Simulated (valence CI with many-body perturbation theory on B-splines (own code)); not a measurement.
Th X: fill in the table

Computed by relativistic CI+MBPT: three valence electrons over a frozen Dirac-Fock core [Xe] 4f14 5d10, radial functions for each j: 7 s, 7 p, 7 d, 7 f, 4 g, 2 h, with the one-electron correlation potential Σ1 (screened to all orders), the two-electron term Σ2, the three-electron term Σ3, Breit, model QED; selected single and double excitations, second order for the rest, scaled by the run's own slope (own B-spline code, finite nucleus).

No measured levels were compared; by estimate levels hold to about 250 cm⁻¹ or 0.2 % of their energy and the worst to 1 %, as in measured heavy ions of charge 2 to 7; those with d or f electrons hold less well. Excitations out of the core, of the other parity, are not computed and may begin above about 59.4 eV (a cautious bound); beyond it only levels of the ground parity were kept, without lifetimes.

```csv
Level,E (cm⁻¹)
(6s^2 6p1/2) J=1/2,0
(6s^2 6p3/2) J=3/2,?
(6s 6p1/2^2) J=1/2,151450
(5f5/2 6s^2) J=5/2,?
(5f7/2 6s^2) J=7/2,179000
(6s 6p1/2 6p3/2) J=3/2 [a],218870
(6s 6p1/2 6p3/2) J=5/2,232380
(6s 6p1/2 6p3/2) J=3/2 [b],250160
(6s 6p1/2 6p3/2) J=1/2,256490
(5f5/2 6s 6p1/2) J=5/2 [a],304200
(6s^2 6d3/2) J=3/2,309590
(6s 6p3/2^2) J=5/2,?
(5f7/2 6s 6p1/2) J=7/2 [a],?
(5f7/2 6s 6p1/2) J=7/2 [b],?
(5f5/2 6s 6p1/2) J=5/2 [b],317040
(5f7/2 6s 6p1/2) J=9/2,323120
(5f5/2 6s 6p1/2) J=3/2,324760
(5f7/2 6s 6p1/2) J=5/2,331050
(5f7/2 6s 6p1/2) J=7/2 [c],?
(6s^2 6d5/2) J=5/2,340730
```

Levels are named by their leading jj configuration (3d3/2^4 stands for four electrons in 3d with j = 3/2), which in mixed levels can hold well under half, so a name can repeat and another be missing. Letters in brackets count levels of one name in rising energy.

Problem. The levels stand in rising order. What does the calculation give for the missing energies?

Solution. (6s^2 6p3/2) J=3/2 87578; (5f5/2 6s^2) J=5/2 173200; (6s 6p3/2^2) J=5/2 310110; (5f7/2 6s 6p1/2) J=7/2 [a] 311680; (5f7/2 6s 6p1/2) J=7/2 [b] 316860; (5f7/2 6s 6p1/2) J=7/2 [c] 332700.

Cost: the run behind this needed 2.2 min of wall time on one thread of Intel Xeon at 2.3 GHz. The host was shared, so the time is rough.
